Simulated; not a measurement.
Reactions of `OC(F)[SiH2][SiH3]`.

Program: an electronic-structure code. Geometries: PBE0-D4/def2-TZVP. ΔE: electronic, gas phase. CCSD(T)/CBS adds triple-zeta CCSD(T) − MP2 to the extrapolated MP2 energy (def2 sets, frozen cores). This one scheme is used for every species. Functionals use def2-TZVPP. One conformer a species, not always the lowest.

```
                                                                                     reaction  B2PLYP (kJ/mol)  ωB97X-V (kJ/mol)  CCSD/CBS(def2) (kJ/mol)
             `OC(F)[SiH2][SiH3]` + `C[CH2][AlH][OH]` → `C[CH2][AlH][O][SiH3]` + `OC(F)[SiH3]`             -114              -106                     -113
                        `OC(F)[SiH2][SiH3]` + `NC[SiH2]S` → `NC[SiH2]S[SiH3]` + `OC(F)[SiH3]`              -59               -57                      -60
                                       `OC(F)[SiH2][SiH3]` + CH₃SH → `CS[SiH2][SiH3]` + `OCF`              -87               -84                      -88
                                `OC(F)[SiH2][SiH3]` + `BNC=C` → `BN(C=C)[SiH2][SiH3]` + `OCF`              -53               -54                      -60
                 `OC(F)[SiH2][SiH3]` + `[SH][AlH][SH]` → `[SiH3][S][AlH][SH]` + `OC(F)[SiH3]`              -58               -56                      -60
                                          `OC(F)[SiH2][SiH3]` + H₂S → `[SiH3][SiH2]S` + `OCF`              -86               -82                      -87
                                      `OC(F)[SiH2][SiH3]` + `OBF` → `FBO[SiH2][SiH3]` + `OCF`             -113              -108                     -114
                              `OC(F)[SiH2][SiH3]` + `NB(F)F` → `FB(F)N[SiH3]` + `OC(F)[SiH3]`              -44               -39                      -44
                      `OC(F)[SiH2][SiH3]` + `N[SiH](O)S` → `O[SiH]([SiH3])S` + `N[SiH2]C(O)F`               16                16                       18
`OC(F)[SiH2][SiH3]` + `[SiH3][N]1[CH2][AlH]1` → `[SiH3][SiH2][N]1[CH2][AlH]1` + `OC(F)[SiH3]`                3                 4                        3
```

Q: Give the CCSD(T)/CBS values in the same order. (An estimate is asked.)

A: Computed: -108, -61, -89, -61, -60, -86, -111, -42, 16, 3 kJ/mol.

Largest T1 diagnostic: 0.014, for `[SiH3][SiH2][N]1[CH2][AlH]1`.

Wall-clock times of runs on species here (3 to 16 atoms): PBE0-D4/def2-TZVPP single point (24 runs), 0.25 to 12 s each on 2 to 4 threads, plus one NVIDIA H100 GPU for 2 of the runs; wB97X-V/def2-TZVPP single point (24 runs), 0.45 to 15 s each on 2 to 4 threads, plus one NVIDIA H100 GPU for 2 of the runs; CCSD(T)/def2-TZVPP single point (24 runs), 0.3 s to 8.8 min each on 2 to 4 threads, plus one NVIDIA H100 GPU for 2 of the runs; PBE0-D4/def2-TZVP vibrational analysis (17 runs), 2.9 s to 3.4 min each on 2 to 4 threads, plus one NVIDIA H100 GPU for one of the runs. They ran on various AMD EPYC, Arm Neoverse and Intel Xeon processors (where recorded). Some hosts and some GPUs were shared with other jobs. The program was a development build.
